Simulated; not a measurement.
Stretching the O5–H6 bond in BFH4O (SMILES BF.O) (multiplicity 1 held, fragments rigid). Energies count from the point at 0.968 Å.
Geometry at that point (charge 0, multiplicity 1):
```csv
atom,x (Å),y (Å),z (Å)
B,-0.6971,0.2421,0.1535
H,-0.9335,0.3911,1.3210
H,-1.5498,-0.1785,-0.5795
F,0.1568,1.1684,-0.4011
O,0.3463,-1.1962,0.2463
H,1.1241,-0.9713,0.7764
H,0.6629,-1.3976,-0.6458
```

Unrestricted levels (U-) break spin symmetry where that is lower. Active spaces are followed from a long bond inwards. Curves can end on different states.

Correlated levels freeze the cores.

Programs: an electronic-structure code with Gaussian orbitals. Values without a source in brackets are computed.

Problem. Give the energy at R = 3.097 Å at the level FIC-MRCISD+Q on CASSCF(4,3)/cc-pVTZ.

Solution. 124.9 kcal/mol

Problem. Predict the energy at R = 3.097 Å from U-PBE/cc-pVTZ.

Solution. 109.9 kcal/mol

Problem. Estimate the energy at R = 3.097 Å that U-r2SCAN/cc-pVTZ returns for this input.

Solution. 114.5 kcal/mol

Doubts at one or more of the structures used: a spin-contaminated determinant (U-PBE/cc-pVTZ, U-r2SCAN/cc-pVTZ); active orbitals that take no part (FIC-MRCISD+Q on CASSCF(4,3)/cc-pVTZ).
